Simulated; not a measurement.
C₃H₅F₃O, SMILES `CC(F)(F)OCF`. Charge 0, multiplicity 1.

```csv
atom,x (Å),y (Å),z (Å)
C1,0.8852,-0.6101,1.4563
C2,0.1730,-0.5089,0.1436
F3,1.0082,-0.7897,-0.8872
F4,-0.8142,-1.4465,0.0588
O5,-0.3703,0.7380,-0.0065
C6,-0.9491,1.0272,-1.2390
F7,-0.0381,1.6339,-2.0539
H8,1.2907,-1.6149,1.5642
H9,0.1847,-0.4072,2.2649
H10,1.6936,0.1189,1.4836
H11,-1.7558,1.7352,-1.0476
H12,-1.3080,0.1241,-1.7370
```

Q: List the harmonic frequencies (cm⁻¹, unscaled) at PBE0-D4/def2-TZVP. (An estimate is asked.)

A: Computed: 67, 110, 218, 249, 334, 371, 466, 543, 605, 656, 823, 946, 957, 1081, 1122, 1170, 1191, 1241, 1309, 1318, 1430, 1451, 1473, 1478, 1523, 3084, 3089, 3152, 3182, 3182.

Q: Is this a minimum?

A: Yes, all 30 modes are real.

Q: Give the ideal-gas thermochemistry at 298.15 K and 1 bar (rigid rotor, harmonic oscillator; point group C1, symmetry number 1).

A: Zero-point energy 226.2 kJ/mol; H(298) − E = 247.4 kJ/mol; entropy 351.5 J/(mol·K), of which translation 167.9, rotation 114.9, vibration 68.7; G(298) − E = 142.6 kJ/mol. Modes under 100 cm⁻¹ are hindered rotations or soft bends, so the harmonic entropy is rough.

Wall-clock times of runs on this molecule (12 atoms): PBE0-D4/def2-TZVP relaxation, 49 s; PBE0-D4/def2-TZVP vibrational analysis, 4.7 min. They ran on 4 threads of Arm Neoverse V1. The hosts were shared, so the times are rough. The program was a development build.
